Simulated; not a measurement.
Results of a calculation; reference values are marked as such.
All-electron atom: the sulfur ion S+ in [Ne] 3s1 3p3 4p1 (not the ground configuration). Level of theory: scalar-relativistic Kohn-Sham, PBE, spin-unpolarised, spherical densities, finite nucleus; Fermi nuclear charge, rms radius 3.2611 fm (a radial shooting solver on a logarithmic mesh with Libxc functionals).

Radial electron density D(r) = 4 pi r^2 rho(r):

```
   r/bohr * D(r) (the largest magnitude, 18.3, reaches the edge; | marks zero)
 0.004703 | *
 0.005388 |  *
 0.006173 |  *
 0.007073 |   *
 0.008103 |    *
 0.009284 |      *
  0.01064 |       *
  0.01219 |         *
  0.01396 |            *
  0.01599 |               *
  0.01832 |                  *
  0.02099 |                      *
  0.02405 |                          *
  0.02756 |                               *
  0.03157 |                                    *
  0.03617 |                                         *
  0.04144 |                                              *
  0.04748 |                                                  *
  0.05439 |                                                     *
  0.06232 |                                                      *
   0.0714 |                                                      *
   0.0818 |                                                    *
  0.09371 |                                                 *
   0.1074 |                                            *
    0.123 |                                        *
   0.1409 |                                     *
   0.1615 |                                   *
    0.185 |                                    *
   0.2119 |                                        *
   0.2448 |                                            *
   0.2804 |                                                 *
   0.3213 |                                                    *
   0.3681 |                                                   *
   0.4217 |                                               *
   0.4831 |                                        *
   0.5535 |                               *
   0.6341 |                      *
   0.7265 |              *
   0.8323 |          *
   0.9536 |       *
    1.093 |       *
    1.252 |       *
    1.434 |        *
    1.643 |       *
    1.882 |     *
    2.157 |    *
    2.471 |  *
    2.831 | *
    3.243 |*
    3.715 |*
    4.257 |*
    4.877 |*
    5.587 |*
    6.401 *
    7.334 *
    8.402 *
    9.626 *
    11.03 *
    12.64 *
    14.48 *
```

D(r) has 4 maxima, at r = 0.0659, 0.340, 1.39, 4.36 bohr, and minima at 0.164, 1.06, 4.12 bohr, inside which lie 2.19, 10.43, 14.24 electrons.

Timing: the run behind this took 0.1 s on one thread of Arm Neoverse N1. The host was shared with other jobs.
